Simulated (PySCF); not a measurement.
## MTe cations for M along the halogens

PBE0 with double-zeta basis sets in PySCF, for the lowest determinant that a PBE0 search found; no spin–orbit coupling. De refers to high-spin ground-configuration atoms (the charge goes to the atom of lower measured ionisation energy or higher electron affinity, which is not always the lowest computed limit). A positive dipole points towards Te; it is taken about the centre of mass and depends on that origin.

```csv
M,basis,charged atom,state (unpaired electrons),Re (Å),ωe (cm⁻¹),De (eV),μ (D)
F,cc-pVDZ-PP/cc-pVDZ,Te+,triplet (π ↑↑),1.882,720,2.93,2.61
Br,def2-SVP,Te+,triplet (π ↑↑),2.396,313,2.58,1.98
I,def2-SVP,Te+,triplet (π ↑↑),2.579,253,2.53,1.64
At,def2-SVP,Te+,triplet (π ↑↑),2.670,217,n/a,2.19
```

The shortest bond is that of TeF⁺ (1.882 Å), the longest that of TeAt⁺ (2.670 Å).

The rows differ in basis set, which adds steps of its own.

Down a group the atoms grow and get heavier, so bonds lengthen and wavenumbers fall; this series shows no clear exception.

These are scalar-relativistic numbers at best; spin–orbit coupling would shift them, the dissociation energy most. For an ion De counts to the pair picked by the measured ionisation energies or electron affinities, which need not be the lowest pair at this level. States were picked by a PBE0 search and need not be the measured ground states.
